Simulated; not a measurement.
Reactions of CH6BFSn (`FC[BH][SnH3]`).

Computed with an electronic-structure code on PBE0-D4/def2-TZVP structures; ΔE is electronic, products minus reactants. CCSD(T)/CBS is the MP2 limit (def2-TZVPP, def2-QZVPP) plus CCSD(T) − MP2 in def2-TZVPP, frozen cores. This one scheme is used for every species. def2 core potentials past Kr. For I, Sn outer-core shells are correlated without core-valence functions, which leaves a few kJ/mol of doubt a bond. Each species was taken in one conformer, which may not be the lowest. Close contacts that the SMILES don't draw, and that count in the energies: Al···F 2.14 Å in `FC[BH][AlH2]`.

```
                                                                 reaction  MP2/CBS(def2) (eV)
                                 `FC[BH][SnH3]` + NH₃ → `NBCF` + `[SnH4]`               -1.52
                                  `FC[BH][SnH3]` + HI → `FCBI` + `[SnH4]`               -0.85
`FC[BH][SnH3]` + `[AlH2][O]C[SiH3]` → `[SiH3]C[O][SnH3]` + `FC[BH][AlH2]`                1.40
                    `FC[BH][SnH3]` + `[AlH3]` → `FC[BH][AlH2]` + `[SnH4]`                0.15
                              `FC[BH][SnH3]` + CH₄ → `CC[BH][SnH3]` + H–F               -0.56
                                `FC[BH][SnH3]` + HCl → `FCBCl` + `[SnH4]`               -0.99
                          `FC[BH][SnH3]` + `NBN` → `NBCF` + `N[BH][SnH3]`               -0.62
              `FC[BH][SnH3]` + `CO[SiH2]F` → `F[SiH2][BH][SnH3]` + `COCF`                1.84
                                       `FC[BH][SnH3]` → `B[CH2][SnH2][F]`               -2.02
                           `FC[BH][SnH3]` + `CF` → `FBCF` + `[CH3][SnH3]`               -2.42
```

Question: Give the CCSD(T)/CBS values in the same order. (Estimate.)

Answer: the program gave: -1.52, -0.78, 1.33, 0.08, -0.45, -0.96, -0.62, 1.72, -1.85, -2.31 eV.

Largest T1 diagnostic: 0.014, for `N[BH][SnH3]`.

Wall times of runs on species here (2 to 13 atoms): PBE0-D4/def2-TZVPP single point (24 runs), 0.15 to 4.9 s each; PBE0-D4/def2-TZVP relaxation (24 runs), 0.65 to 51 s each; MP2/def2-QZVPP single point (16 runs), 4.7 to 33 s each; PBE0-D4/def2-TZVP vibrational analysis (20 runs), 1.2 s to 3.6 min each. They ran on 2 to 4 threads of various AMD EPYC, Arm Neoverse and Intel Xeon processors (where recorded). Some hosts were shared with other jobs. The program was a development build.
